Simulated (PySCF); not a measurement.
CAuClO, singlet, geometry from GFN2-xTB (such geometries of metal compounds can be far from the true shape) (core potentials on Au).

Input for PySCF:
```python
from pyscf import gto, scf, dft, solvent

mol = gto.Mole()
mol.atom = '''
    Au    0.00634769   -0.01773416    0.00892260
    Cl   -0.21206634    1.59205793   -1.43246823
    O     0.25702486   -2.18252606    2.02321220
    C     0.17457695   -1.36729628    1.24356278
'''
mol.basis = 'def2-svp'
mol.ecp = {'Au': 'def2-svp'}
mol.verbose = 3
mol.build()

mf = dft.RKS(mol)
mf.xc = 'pbe'
mf = mf.PCM()
mf.with_solvent.method = 'IEF-PCM'
mf.with_solvent.eps = 7.4257
mf.kernel()
```

Task: What does this run give for the Mulliken (on the basis functions themselves) charges in atom order, dipole moment, HOMO-LUMO gap, HOMO energy, nuclear repulsion energy?

Result: 
| Item | Result |
|---|---|
| Mulliken (on the basis functions themselves) charges in atom order | Au1 0.15, Cl2 -0.25, O3 0.04, C4 0.07 |
| dipole moment | 3.83 D |
| HOMO-LUMO gap | 4.39 eV |
| HOMO energy | -6.98 eV |
| nuclear repulsion energy | 188.5757 Eh |

Task: Roughly what does it cost on one core?

Result: around 13 core-seconds (rough).
